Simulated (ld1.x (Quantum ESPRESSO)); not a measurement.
## Pa: PAW pseudisation with revPBE, scalar-relativistic reference atom.

| Property | Result |
| --- | --- |
| Element | protactinium (Pa) |
| Generator | ld1.x (Quantum ESPRESSO) 7.5 |
| Type | PAW |
| Functional | revPBE |
| Relativity | scalar-relativistic |
| Frozen core | [Xe] 4f14 5d10 |
| Valence charge | 13 |
| Reference configuration | 5f1 6s2 6p6 6d2 7s2 7p0 |
| Partial waves | 6s (bound): rcut 1.90, rcutus 2.15 bohr; 7s (bound): rcut 1.90, rcutus 2.15 bohr; 6p (bound): rcut 2.35, rcutus 2.55 bohr; 7p (bound, empty): rcut 2.35, rcutus 2.55 bohr; 6d (bound): rcut 1.85, rcutus 2.50 bohr; 6d channel at 1.7 Ry: rcut 1.85, rcutus 2.50 bohr; 5f (bound): rcut 1.75, rcutus 2.05 bohr; 5f channel at 0.1 Ry: rcut 1.75, rcutus 2.05 bohr |
| Local potential | all-electron potential smoothed inside 2.05 bohr (lloc = -1) |
| Core correction | a·sin(br)/r model core, default radius (ld1.x builds one for every PAW set, though the input has nlcc=.false.) |
| Augmentation charge | BESSEL, radius 2.00 bohr |

Question: Does this generation succeed?

Answer: No. ld1.x (Quantum ESPRESSO) 7.5 stopped with "compute_chi: n is too large": near the origin the numerical χ = (ε − T − V_loc)φ did not join its small-r series within 0.05 bohr.

Time and hardware: the calculation behind this lasted 0.65 s of wall time on one thread (processor not recorded).
